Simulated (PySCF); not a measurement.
# Computed structure and properties of [Pb(NC)2]2+

System: [Pb(NC)2]2+ (singlet); start: template (D∞h). Method: PySCF 2.14.0, RKS r2SCAN, Pb def2-SVP with ECP60, N def2-SVP, C def2-SVP; non-relativistic Hamiltonian with scalar-relativistic core potentials where named; density fitting; no spin-orbit coupling.

Input of the relaxation:

```python
mol = gto.M(atom='''
Pb     0.00000     0.00000     0.00000
N      0.00000     0.00000     2.08320
C      0.00000     0.00000     3.26320
N      0.00000     0.00000    -2.08320
C      0.00000     0.00000    -3.26320''',
    basis={'Pb': 'def2-SVP', 'N': 'def2-SVP', 'C': 'def2-SVP'},
    ecp={'Pb': 'def2-SVP'},
    charge=2, spin=0)
mf = dft.RKS(mol, xc='R2SCAN')
mf.grids.atom_grid = (50, 194)
mf = mf.density_fit()  # fitting sets: Pb def2-universal-JKFIT, N def2-universal-JKFIT, C def2-universal-JKFIT
mf.conv_tol = 1e-08; mf.max_cycle = 55
mf.kernel(dm0)  # dm0: converged density of the start geometry
# quasi-Newton relaxation in Cartesian coordinates to a largest gradient under 0.00045 Eh/bohr, steps kept in the point group
```

Run from Python with OMP_NUM_THREADS=2; the lines above give its settings. Where DIIS fails, smearing, a level shift and second-order steps follow.
It took 51 s on 2 threads of Arm Neoverse V1 (shared host), from the converged density of the start.

Course of the relaxation:

```tsv
step	energy above end (eV)	largest force component within the symmetry (eV/Å)
0	0.5754	2.200
1	0.3115	2.678
2	0.0897	1.262
3	0.0073	0.324
4	0.0003	0.067
5	0.0000	0.002
```

Relaxed geometry (D∞h):

```xyz
5

Pb    0.0000    0.0000    0.0000
N     0.0000    0.0000    2.3932
C     0.0000    0.0000    3.5761
N     0.0000    0.0000   -2.3932
C     0.0000    0.0000   -3.5761
```

```json
{"contact": "Pb1–N2 (NC)", "Å": "2.393"}
{"contact": "Pb1–N4 (NC)", "Å": "2.393"}
```

On the finer grid (75, 302):

```json
{"HOMO": "-18.82 eV", "LUMO": "-18.29 eV", "Dipole about the centre of mass": "0.00 D", "Set of Mulliken populations of Pb1 outside the core potential": "s 3.90, p 6.40, d 10.08", "D3(BJ) dispersion energy (not in the energies)": "-0.033 eV"}
```

| atom | Mulliken (e) | Löwdin (e) | spin (e) |
| --- | --- | --- | --- |
| Pb1 | 1.63 | 1.44 | 0.00 |
| N2 | -0.20 | -0.09 | 0.00 |
| C3 | 0.39 | 0.36 | 0.00 |
| N4 | -0.20 | -0.09 | 0.00 |
| C5 | 0.39 | 0.36 | 0.00 |

Another spin state tried lies lower. The gap is small, and the closed shell wasn't tested for a lower spin-broken solution.

No frequency check is given here. The steps kept the symmetry D∞h of the start, so a lower state may lie off it.

Taking off one NC (charge -1, singlet; the rest: singlet) in vacuum, both parts rigid, costs 22.05 eV; the small basis without counterpoise inflates it. Most of it is the attraction of opposite charges; other ways to part are cheaper, and one spin state was tried for the rest.

Rigid scan of NC along the line from its metal, all other atoms held (where the atom bridges, its other bond changes as well):

```json
{"distance to N2 (Å)": "2.09", "energy (eV)": "0.288"}
{"distance to N2 (Å)": "2.19", "energy (eV)": "0.107"}
{"distance to N2 (Å)": "2.29", "energy (eV)": "0.022"}
{"distance to N2 (Å)": "2.39", "energy (eV)": "0.000"}
{"distance to N2 (Å)": "2.49", "energy (eV)": "0.016"}
{"distance to N2 (Å)": "2.59", "energy (eV)": "0.056"}
{"distance to N2 (Å)": "2.79", "energy (eV)": "0.164"}
```

One start shape was tried, so this needn't be the lowest isomer.
